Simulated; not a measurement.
Nd I, 60 electrons, occupied as [Xe] 4f4 6s2. Method: scalar-relativistic Kohn-Sham, LDA (Slater exchange, Perdew-Zunger correlation), spin-polarised, spherical densities, finite nucleus; open shells are filled with parallel spins first (spin-orbit coupling, left out, can overturn this in heavy ions); Fermi nuclear charge, rms radius 4.9123 fm; computed with a radial shooting solver on a logarithmic mesh with Libxc functionals.

Normalised radial functions P(r) = r R(r), r in bohr:

r           5p up    6s up  4f down
0.002112   0.0028   0.0206   0.0000
0.002478   0.0036   0.0232   0.0000
0.002885   0.0047   0.0258   0.0000
0.003359   0.0061   0.0287   0.0000
0.003941   0.0081   0.0318   0.0000
0.004588   0.0104   0.0348   0.0000
0.005342   0.0135   0.0378   0.0000
0.006268   0.0177   0.0408   0.0000
0.007298   0.0227   0.0433   0.0000
0.008496   0.0290   0.0452   0.0000
0.00997    0.0374   0.0463   0.0000
0.01161    0.0474   0.0462   0.0000
0.01362    0.0602   0.0443   0.0001
0.01586    0.0748   0.0405   0.0001
0.01846    0.0919   0.0344   0.0002
0.02166    0.1124   0.0250   0.0003
0.02522    0.1338   0.0132   0.0005
0.02936    0.1561  -0.0013   0.0009
0.03445    0.1785  -0.0189   0.0016
0.04011    0.1962  -0.0365   0.0027
0.04669    0.2069  -0.0533   0.0045
0.05479    0.2058  -0.0673   0.0076
0.06379    0.1884  -0.0740   0.0124
0.07485    0.1483  -0.0710   0.0204
0.08714    0.0874  -0.0561   0.0321
0.1014     0.0059  -0.0290   0.0496
0.119     -0.0946   0.0100   0.0767
0.1386    -0.1901   0.0511   0.1132
0.1613    -0.2663   0.0870   0.1627
0.1893    -0.3017   0.1074   0.2314
0.2204    -0.2733   0.1004   0.3134
0.2587    -0.1690   0.0611   0.4162
0.3011    -0.0093  -0.0017   0.5256
0.3506     0.1786  -0.0740   0.6392
0.4114     0.3548  -0.1360   0.7522
0.4789     0.4475  -0.1580   0.8411
0.5575     0.4271  -0.1297   0.9013
0.6543     0.2718  -0.0473   0.9262
0.7617     0.0219   0.0611   0.9122
0.8867    -0.2755   0.1677   0.8654
1.041     -0.5706   0.2420   0.7888
1.211     -0.7759   0.2512   0.6996
1.422     -0.8761   0.1867   0.5979
1.655     -0.8576   0.0642   0.5013
1.927     -0.7507  -0.0943   0.4106
2.261     -0.5837  -0.2672   0.3254
2.632     -0.4144  -0.4072   0.2564
3.064     -0.2653  -0.5027   0.1997
3.596     -0.1476  -0.5439   0.1522
4.186     -0.0748  -0.5268   0.1169
4.873     -0.0331  -0.4636   0.0890
5.719     -0.0119  -0.3651   0.0657
6.658     -0.0037  -0.2617   0.0481
7.813     -0.0009  -0.1632   0.0334
9.096     -0.0002  -0.0917   0.0226
10.59     0.0000  -0.0449   0.0146
12.43     0.0000  -0.0180   0.0087
14.47     0.0000  -0.0064   0.0050

5p up: eigenvalue -22.620 eV, 3 radial nodes at r = 0.102, 0.303, 0.771 bohr, <r> = 1.72 bohr, 90 % of the charge inside 2.53 bohr. 6s up: eigenvalue -3.706 eV, 5 radial nodes at r = 0.0290, 0.115, 0.300, 0.701, 1.76 bohr, <r> = 4.34 bohr, 90 % of the charge inside 6.40 bohr. 4f down (empty): eigenvalue -0.397 eV, 0 radial nodes, <r> = 1.23 bohr, 90 % of the charge inside 2.25 bohr.

Cost: the calculation behind this took 0.24 s on one thread (processor not recorded).
